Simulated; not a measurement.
Results of a calculation; reference values are marked as such.
Es LXXIV, 26 electrons, occupied as [Ar] 3d8 (the NIST ground configuration).

Level of theory: scalar-relativistic Kohn-Sham, PBE, spin-polarised, spherical densities, finite nucleus; open shells are filled with parallel spins first (spin-orbit coupling, left out, can overturn this in heavy ions); Fermi nuclear charge, rms radius 5.85 fm (estimated from 0.836 A^(1/3) + 0.57 fm) (a radial shooting solver on a logarithmic mesh with Libxc functionals).

Energy parts (Ry):
total: -56597.0220
kinetic: 70780.6282
electron-nucleus: -133881.4843
Hartree: 7167.8155
exchange-correlation: -663.9813

Orbitals (lengths in bohr, moments of r in powers of bohr):
orbital  occ.  eigenvalue (Ry)       <r^4>
1s up       1        -10613.19   1.311e-07
1s down     1        -10613.18   1.311e-07
2s up       1        -2355.122  0.00001701
2s down     1        -2354.305  0.00001700
2p up       3        -1977.398  0.00001667
2p down     3        -1976.667  0.00001664
3s up       1        -869.6183   0.0005377
3s down     1        -868.5343   0.0005388
3p up       3        -764.1922   0.0006501
3p down     3        -763.1624   0.0006516
3d up       5        -689.2912   0.0004759
3d down     3        -688.0099   0.0004778

The highest occupied level is 3d down at -9360.9 eV. The density falls to 0.001 e/bohr^3 at r = 0.46 bohr. The spin density at the nucleus is -224.7 e/bohr^3 (1s -29.0, 2s -537.3, 3s 341.6). Summed over all electrons, <r^2> = 0.3202 bohr^2, which gives a Langevin (diamagnetic) susceptibility term of -0.254 x 10^-6 cm^3/mol. Spin moment in Bohr magnetons: 2.

Time and hardware: the calculation behind this needed 0.14 s of wall time on one thread (processor not recorded).
